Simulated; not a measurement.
Xe2+, configuration [Kr] 4d10 5s2 5p4 (the NIST ground configuration). All-electron calculation, scalar-relativistic Kohn-Sham, BP86, spin-unpolarised, spherical densities, finite nucleus; Fermi nuclear charge, rms radius 4.7859 fm. Program: a radial shooting solver on a logarithmic mesh with Libxc functionals.

Normalised radial functions P(r) = r R(r), r in bohr:

| r | 4d |
|---|---|
| 0.001085 | 0.0000 |
| 0.001712 | 0.0000 |
| 0.002701 | 0.0001 |
| 0.004262 | 0.0002 |
| 0.006724 | 0.0007 |
| 0.01061 | 0.0025 |
| 0.01674 | 0.0084 |
| 0.02641 | 0.0271 |
| 0.04167 | 0.0803 |
| 0.06574 | 0.2078 |
| 0.1037 | 0.4339 |
| 0.1623 | 0.6374 |
| 0.2561 | 0.4596 |
| 0.4041 | -0.3403 |
| 0.6376 | -1.1128 |
| 1.006 | -0.9846 |
| 1.587 | -0.3816 |
| 2.504 | -0.0587 |
| 3.951 | -0.0024 |
| 6.233 | 0.0000 |
| 9.835 | 0.0000 |

4d: eigenvalue -80.733 eV, 1 radial node at r = 0.343 bohr, <r> = 0.875 bohr, 90 % of the charge inside 1.33 bohr.

Run time: the run behind this took 0.12 s on one thread (processor not recorded).
